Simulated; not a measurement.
Ionisation ladder of einsteinium, from Es XLVII to Es LIX. Each ion is in the ground configuration listed by NIST, and IE = E(next ion) - E(this ion). All-electron calculation, non-relativistic Kohn-Sham, r2SCAN, spin-polarised, spherical densities, point nucleus; open shells are filled with parallel spins first (spin-orbit coupling, left out, can overturn this in heavy ions); meta-GGA in the generalised Kohn-Sham scheme; relativity is left out, which matters for an element this heavy. Program: a radial shooting solver on a logarithmic mesh with Libxc functionals.

| species | configuration | E (hartree) | IE, Delta-SCF (eV) | IE, NIST (eV) | kind | error (eV) |
|---|---|---|---|---|---|---|
| Es XLVII | [Kr] 4d10 4f7 | -29254.3427 | 2413.6 | 2300 | theory | +113.6 |
| Es XLVIII | [Kr] 4d10 4f6 | -29165.6443 | 2493.5 | 2410 | theory | +83.5 |
| Es XLIX | [Kr] 4d10 4f5 | -29074.0117 | 2574.1 | 2490 | theory | +84.1 |
| Es L | [Kr] 4d10 4f4 | -28979.4140 | 2655.6 | 2580 | theory | +75.6 |
| Es LI | [Kr] 4d10 4f3 | -28881.8211 | 2737.9 | 2680 | theory | +57.9 |
| Es LII | [Kr] 4d10 4f2 | -28781.2036 | 2821.0 | 2760 | theory | +61.0 |
| Es LIII | [Kr] 4d10 4f1 | -28677.5336 | 2904.8 | 2850 | theory | +54.8 |
| Es LIV | [Kr] 4d10 | -28570.7851 | 3309.4 | 3294 | theory | +15.4 |
| Es LV | [Kr] 4d9 | -28449.1653 | 3385.6 | 3370 | theory | +15.6 |
| Es LVI | [Kr] 4d8 | -28324.7459 | 3462.0 | 3449 | theory | +13.0 |
| Es LVII | [Kr] 4d7 | -28197.5202 | 3538.5 | 3535 | theory | +3.5 |
| Es LVIII | [Kr] 4d6 | -28067.4838 | 3615.0 | 3616 | theory | -1.0 |
| Es LIX | [Kr] 4d5 | -27934.6341 | 3719.6 | 3694 | theory | +25.6 |

Reference values: NIST Atomic Spectra Database (exp. = measured, semi-emp. = semi-empirical, theory = theoretical value adopted there). The ionisation energy per charge of the ion left behind rises most, in proportion, at Es LIV ([Kr] 4d10), from 54.807 to 61.286 eV. Relativity is left out here, which matters for elements this heavy. Open shells are spherical and high-spin; term and fine-structure splittings are not resolved.

Time and hardware: 14 timed runs behind this took 0.16 to 5.9 s of wall time each (median 0.18 s), on one thread (processor not recorded).
